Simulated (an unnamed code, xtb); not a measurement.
Relative energy of two isomers of C6H6F2Si

Structure X: `C#C[C@]1(F)CC=C1[SiH2]F`, a singlet. Structure Y: `Fc1ccc([SiH3])cc1F`, a singlet. Both are isolated molecules in the gas phase, relaxed with B3LYP/def2-SVP; the shapes shown needn't be the lowest conformers.

X (Å):

```yaml
atoms:
  - { symbol: C, position_ang: [-1.9026, 1.1708, -1.4463] }
  - { symbol: C, position_ang: [-1.2763, 0.6568, -0.5460] }
  - { symbol: C, position_ang: [-0.5084, 0.0232, 0.5258] }
  - { symbol: C, position_ang: [1.0282, 0.3494, 0.5752] }
  - { symbol: C, position_ang: [1.2127, -1.1261, 0.2953] }
  - { symbol: C, position_ang: [-0.1004, -1.4403, 0.2950] }
  - { symbol: F, position_ang: [-1.1497, 0.2349, 1.7366] }
  - { symbol: F, position_ang: [0.0613, -4.1801, -0.2858] }
  - { symbol: Si, position_ang: [-1.0401, -3.0324, 0.0804] }
  - { symbol: H, position_ang: [-2.4611, 1.6281, -2.2417] }
  - { symbol: H, position_ang: [1.3988, 1.0606, -0.1806] }
  - { symbol: H, position_ang: [1.3357, 0.6835, 1.5790] }
  - { symbol: H, position_ang: [2.1081, -1.7314, 0.1287] }
  - { symbol: H, position_ang: [-1.7282, -3.4378, 1.3338] }
  - { symbol: H, position_ang: [-2.0150, -2.9377, -1.0373] }
```

Y (Å):

| atom | x (Å) | y (Å) | z (Å) |
| --- | --- | --- | --- |
| C | -1.5433 | -1.0941 | 1.8592 |
| C | -1.2858 | 0.1976 | 1.4151 |
| C | -0.5166 | 0.3901 | 0.2623 |
| C | 0.0045 | -0.6991 | -0.4589 |
| C | -0.2711 | -1.9987 | 0.0105 |
| C | -1.0351 | -2.1922 | 1.1547 |
| F | -2.2753 | -1.3053 | 2.9547 |
| F | -1.2964 | -3.4253 | 1.5975 |
| Si | 1.0581 | -0.4342 | -2.0025 |
| H | -1.6951 | 1.0373 | 1.9809 |
| H | -0.3257 | 1.4123 | -0.0745 |
| H | 0.5474 | -1.2645 | -3.1329 |
| H | 1.0084 | 1.0073 | -2.3804 |
| H | 2.4786 | -0.8221 | -1.7537 |
| H | 0.0990 | -2.8908 | -0.5027 |

Q: Which of the two would you expect CCSD(T)/def2-SVP + ΔMP2/def2-TZVPP electronic energies to favour?

A: Structure Y; the calculation gives E(Y) − E(X) = −1.093 eV.

How the difference moves with the method:

```csv
level,geometry,E(Y) − E(X) (eV),departure from the last row (eV),"job, with rough time for the two"
GFN2-xTB,GFN2-xTB,−1.157,−0.064,optimisation
HF/STO-3G,GFN2-xTB,−3.042,−1.949,"single point, 0.82 s"
r2SCAN-D4/def2-SVP,GFN2-xTB,−1.960,−0.867,"single point, 6.6 s"
B3LYP/def2-SVP,B3LYP/def2-SVP,−1.759,−0.666,"optimisation, 1.7 min"
HF/def2-SVP,B3LYP/def2-SVP,−1.387,−0.294,part of the CCSD(T) run
MP2/def2-SVP,B3LYP/def2-SVP,−1.395,−0.302,part of the CCSD(T) run
CCSD(T)/def2-SVP,B3LYP/def2-SVP,−1.364,−0.271,single point
CCSD(T)/def2-SVP + ΔMP2/def2-TZVPP,B3LYP/def2-SVP,−1.093,,"single point, 3.4 min"
```

As drawn, Y has 1 C–F, 6 C∷C, 1 Si–H in place of 1 C≡C, 4 C–C, 1 C=C, 1 F–Si, 1 C–H (∷ is an aromatic bond). Structure X has a 4-membered ring, Y a 6-membered ring (with an aromatic ring).

None of the levels shown reverses the order. The largest departure from CCSD(T)/def2-SVP + ΔMP2/def2-TZVPP is that of HF/STO-3G, 1.949 eV. The last row adds to CCSD(T) the change of the MP2 difference between the two basis sets, here +0.271 eV, a large step that makes the value less sure.

With thermal terms from frequencies at re-optimised GFN2-xTB minima (ideal gas, soft modes damped towards free rotors, one conformer each, 298.15 K, 1 atm): the zero-point term adds +0.005 eV; ΔH is −1.117 and ΔG −1.056 eV.

The correlated steps freeze 13 core orbitals. Mirror images aren't counted in ΔG. Run with the unnamed code, xtb 6.7.1; the last row on 4 threads of Arm Neoverse V1 on a shared host.

Wall-clock times with 15 atoms in the input: unnamed code (10 runs), 0.28 to 79 s each. They ran on 4 threads of Arm Neoverse V1. The machines were shared, and the unnamed code was a development build.
